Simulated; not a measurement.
Born–Oppenheimer molecular dynamics of C3H7BS (12 atoms, charge 0, multiplicity 1). It starts from a relaxed structure.

Level of theory: RKS CAM-B3LYP-D4/STO-3G.

```
ensemble                      : NVE (velocity Verlet)
time step                     : 0.5 fs
steps asked                   : 600
starting velocities drawn for : 300 K
seed                          : 643911
```

First frame:

```xyz
12
Properties=species:S:1:pos:R:3
C -1.406 -0.189 0.484
B 0.045 0.087 -0.058
C 1.281 -0.711 0.510
C 0.270 1.138 -1.197
S -0.916 1.735 -2.130
H -1.504 0.255 1.485
H -1.601 -1.262 0.602
H -2.182 0.250 -0.154
H 1.117 -1.098 1.522
H 2.207 -0.125 0.498
H 1.454 -1.584 -0.139
H 1.314 1.448 -1.389
```

(1) What does the run give?

(2) What happens to the structure?

(3) How do temperature and energy run in time?

Answers

(1) All steps were run.

```yaml
steps_done: 600
time_covered: 300 fs
mean_temperature_over_the_second_half: 152 K
spread_of_the_potential_energy_over_the_second_half: 3.1 meV per atom
mean_potential_energy_of_the_second_half_above_the_start: 16.1 meV per atom
```

The conserved energy stayed within 0.19 meV per atom of its start (net change 0.11 meV per atom), so the integration is sound. The temperature averaged 0.51 of the 300 K drawn at the start: a run that starts near a minimum puts about half its kinetic energy into the potential. A run of 0.3 ps of so small a system gives no equilibrium averages. Limits of this set-up: minimal basis.

(2) The same pairs are bonded in the first frame and the last. Pairs count as bonded within 1.25 times the sum of covalent radii (0.12 Å more for H–H). This is one draw of velocities; another would differ in detail.

(3) 
```
time (fs)  T (K)  potential energy less start (eV)  conserved less start (meV/atom)
      0.0    300                             0.000                             0.00
     25.0    133                             0.216                             0.09
     50.0    159                             0.183                             0.10
     75.0    182                             0.153                             0.06
    100.0    142                             0.205                             0.05
    125.0    155                             0.188                             0.07
    150.0    174                             0.163                             0.08
    175.0    164                             0.177                             0.09
    200.0    177                             0.160                             0.08
    225.0    175                             0.162                             0.06
    250.0    144                             0.203                             0.09
    275.0    138                             0.211                             0.11
    300.0    105                             0.254                             0.11
```

The run took 22 min on 1 thread of Intel(R) Xeon(R) 6975P-C (Granite Rapids), on a shared host, peak memory 0.12 GiB.
